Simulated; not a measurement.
Ionisation ladder of uranium, from U36+ to U43+. Each ion is in the ground configuration listed by NIST, and IE = E(next ion) - E(this ion). All-electron calculation, Dirac Kohn-Sham, BLYP, spin-unpolarised, spherical densities, point nucleus; open shells fill j = l - 1/2 first. Program: a radial shooting solver on a logarithmic mesh with Libxc functionals.

species,configuration,"IE, Delta-SCF (eV)",-e(HOMO) (eV),HOMO,<r> HOMO (bohr),"IE, NIST (eV)",kind,error (eV)
U36+,[Kr] 4d10 4f10,1550.5,1516.9,4f7/2,0.326,1520,theory,+30.5
U37+,[Kr] 4d10 4f9,1618.4,1584.2,4f7/2,0.323,1590,theory,+28.4
U38+,[Kr] 4d10 4f8,1687.3,1652.7,4f7/2,0.320,1670,theory,+17.3
U39+,[Kr] 4d10 4f7,1757.3,1722.2,4f7/2,0.316,1750,theory,+7.3
U40+,[Kr] 4d10 4f6,1843.3,1807.3,4f5/2,0.310,1830,theory,+13.3
U41+,[Kr] 4d10 4f5,1916.1,1879.6,4f5/2,0.307,1910,theory,+6.1
U42+,[Kr] 4d10 4f4,1989.9,1952.9,4f5/2,0.304,1990,theory,-0.1
U43+,[Kr] 4d10 4f3,2064.8,2027.2,4f5/2,0.301,2070,theory,-5.2

Reference values: NIST Atomic Spectra Database (exp. = measured, semi-emp. = semi-empirical, theory = theoretical value adopted there). The ionisation energy per charge of the ion left behind rises most, in proportion, at U40+ ([Kr] 4d10 4f6), from 43.933 to 44.960 eV. Spin polarisation and multiplet splitting are left out, so open shells lie too high by an amount that depends on their filling.

Beside tabulated values, note that spin-unpolarised runs miss the spin-polarisation part of the exchange energy of open shells.

Timing: 9 timed runs behind this took 0.11 to 2.7 s of wall time each (median 0.12 s), on one thread (processor not recorded).
